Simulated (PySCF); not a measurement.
A side-by-side comparison of computed properties.

First species: PhSiCl2SBu, C10H14Cl2SSi.
SMILES: `CCCCS[Si](Cl)(Cl)c1ccccc1`

Second species: Zr(OiPr)Cl3, C₃H₇Cl₃OZr (singlet state).
SMILES: `CC(C)[O][Zr]([Cl])([Cl])[Cl]`

Levels: CAM-B3LYP/def2-SVPD for HOMO energy, LUMO energy, HOMO–LUMO gap and static isotropic polarisability; TDDFT CAM-B3LYP/def2-SVPD for lowest singlet excitation; TDA CAM-B3LYP/def2-SVPD for lowest triplet excitation (Tamm–Dancoff). Geometries: PBE0-D3(BJ)/def2-SVP. All species are isolated and taken at one optimised geometry (atoms past krypton carry core potentials, spin–orbit coupling is left out). Electronic properties by PySCF.

```csv
property,column X,column Y
HOMO energy,-10.41 eV,-8.60 eV
LUMO energy,-0.80 eV,-0.16 eV
HOMO–LUMO gap,9.61 eV,8.44 eV
lowest singlet excitation,6.06 eV,5.30 eV
lowest triplet excitation (Tamm–Dancoff),5.86 eV,3.99 eV
static isotropic polarisability,123.1 au,190.2 au
```

Question: Which column belongs to which species?

Answer: Column X is the second species and column Y the first. The first has 28 atoms and 138 electrons, the second 15 and 124.

Question: How does each property change from the first species to the second?

Answer: HOMO energy -1.81 eV; LUMO energy -0.64 eV; HOMO–LUMO gap +1.17 eV; lowest singlet excitation +0.76 eV; lowest triplet excitation (Tamm–Dancoff) +1.87 eV; static isotropic polarisability -67.1 au.

On the first: No computed singlet falls in the visible range (750 to 380 nm, 1.65 to 3.26 eV); S1 lies 2.04 eV above its blue end. The polarisability is 28.19 Å³ as a volume (1 au = 0.148185 Å³), or 1.38 au for each of the 138 electrons.

On the second: S1 lies 3.55 eV below the HOMO–LUMO gap. No computed singlet falls in the visible range (750 to 380 nm, 1.65 to 3.26 eV); S1 lies 2.80 eV above its blue end. Atoms past krypton carry effective core potentials; spin–orbit coupling is left out.

One conformer stands for the species.

Of two timed runs behind this (TDDFT CAM-B3LYP/def2-SVPD; inputs of 15 to 28 atoms), the shorter took 3.8 min of wall time and the longer 16 min, on 1 to 2 threads of Arm Neoverse N1 or Intel Xeon Platinum 8488C. The hosts were shared with other jobs, which can slow a run.
